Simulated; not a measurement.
Consider the formal hydrolysis of a B–C bond: `OC(F)B([SiH3])Cl` + H₂O → `OB([SiH3])Cl` + `OCF`.

Program: an electronic-structure code. Geometries: PBE0-D4/def2-TZVP. ΔE: electronic, gas phase. CCSD(T)/CBS is the MP2 limit (def2-TZVPP, def2-QZVPP) plus CCSD(T) − MP2 in def2-TZVPP, frozen cores. This one scheme is used for every species. Functionals use def2-TZVPP. One conformer a species, not always the lowest.

```csv
level,ΔE (kcal/mol)
r2SCAN-D4,-37.8
ωB97M-V,-37.4
```

(1) What does CCSD(T)/CBS give? (Best estimate.)

Largest T1 diagnostic among the species: 0.014.

## Answers

(1) The calculation gave: -36.2 kcal/mol. The listed levels differ from it by -1.6, -1.2 kcal/mol.

The D4 term adds +1.9 kcal/mol with B3LYP and +1.1 kcal/mol with PBE0; it sums over pairs of atoms, weighted by their polarisabilities, and B3LYP, whose exchange is more repulsive, gets the larger term. From PBE to PBE0 (25 % exact exchange), in def2-TZVPP and without D4, ΔE moves by −0.7 kcal/mol. In def2-TZVPP, CCSD(T) changes the Hartree–Fock value by +4.2 kcal/mol (the triples alone add +0.4 kcal/mol) and MP2 changes it by +3.7 kcal/mol.

B3LYP here is the variant with VWN-RPA as its local correlation; programs differ in this.

CCSD(T)/CBS has its own doubt, a few kJ/mol and more with outer-core shells, so smaller differences from it don't rank the levels.

Wall-clock times of runs on species here (3 to 11 atoms): CCSD(T)/def2-QZVPP single point, 1.4 s on 2 threads; CCSD(T)/def2-TZVPP single point (4 runs), 0.3 s to 6.3 min each on 2 to 4 threads. They ran on Arm Neoverse V1 or Arm Neoverse V2 (where recorded). Some hosts were shared, and the program was a development build.
